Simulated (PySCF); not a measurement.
C₆H₉F₃OS.
SMILES with atom numbers: `[O:1]=[S@@:2]1[CH2:3][CH2:4][C@@H:5]([CH2:6][C:7]([F:8])([F:9])[F:10])[CH2:11]1`

NICS is the negative of the GIAO shielding at a point without a nucleus: at the ring centre (0) and 1 Å above and below it (1); zz is the component along the ring normal. Level: GIAO PBE0/pcSseg-1 (PySCF, non-relativistic, gas phase) on the GFN2-xTB geometry, one conformer.

Ring bond lengths (Å), with Mayer bond orders in brackets: S2–C3 1.868 (0.88), C3–C4 1.517 (1.03), C4–C5 1.529 (0.98), C5–C11 1.520 (1.00), C11–S2 1.861 (0.89).

Task: What do the NICS probes read (ppm)?

Result: 
| ring | type | NICS(0) | NICS(1), two faces | NICS(1)zz, two faces | rms pucker (Å) | centre to ring atoms, mean (Å) |
| --- | --- | --- | --- | --- | --- | --- |
| S2–C3–C4–C5–C11 | 5-membered ring with S; formal bonds all single | -5.0 | -2.0 / -5.7 | -0.3 / -5.7 | 0.20 | 1.38 |

Task: What can be read from them?

Result: 
- S2–C3–C4–C5–C11: mean NICS(1)zz -3.0 ppm, near zero. C3, C4, C5, C11 have four or more neighbours; no verdict on aromaticity is drawn. The two faces differ by 5.4 ppm, so no symmetry operation interchanges them.

Task: List the ring angles and the Hirshfeld charges of the ring atoms.

Result: 
- S2–C3–C4–C5–C11: S2 90.8° (+0.328 e), C3 108.4° (-0.083 e), C4 106.2° (-0.078 e), C5 104.9° (-0.029 e), C11 106.8° (-0.086 e); sum 516.9° against 540° for a flat convex ring.

Task: How shielded are the nuclei of the rings and their hydrogens (means over atoms taken as equivalent)?

Result: 
```csv
atoms,environment,σ isotropic (ppm),"principal values of the symmetric part, first atom (ppm)"
S2,sulfinyl sulfur,138.0,"6.9, 112.2, 294.9"
C3,sp3 carbon bound to sulfur,120.6,"71.2, 120.1, 170.7"
C4,ring CH2 carbon,150.0,"123.4, 154.0, 172.6"
C5,sp3 CH carbon,148.7,"120.4, 155.8, 169.8"
C11,sp3 carbon bound to sulfur,120.3,"85.7, 116.1, 159.1"
H on C3,methylene hydrogen,29.28,"25.4, 27.6, 34.8"
H on C3,methylene hydrogen,28.05,"24.5, 27.0, 32.6"
H on C4,methylene hydrogen,30.76,"25.7, 30.5, 36.0"
H on C4,methylene hydrogen,28.90,"22.5, 29.5, 34.7"
H on C5,methine hydrogen,28.58,"23.7, 29.6, 32.4"
H on C11,methylene hydrogen,29.05,"25.4, 27.3, 34.5"
H on C11,methylene hydrogen,30.05,"25.7, 30.2, 34.3"
```

Time and hardware: the PBE0/pcSseg-1 NMR shielding run behind this (20 atoms in its input) took 1.8 min on one thread of Intel Xeon at 2.7 GHz, with a peak memory of 1.1 GiB. The host was shared with other jobs, which can slow a run.
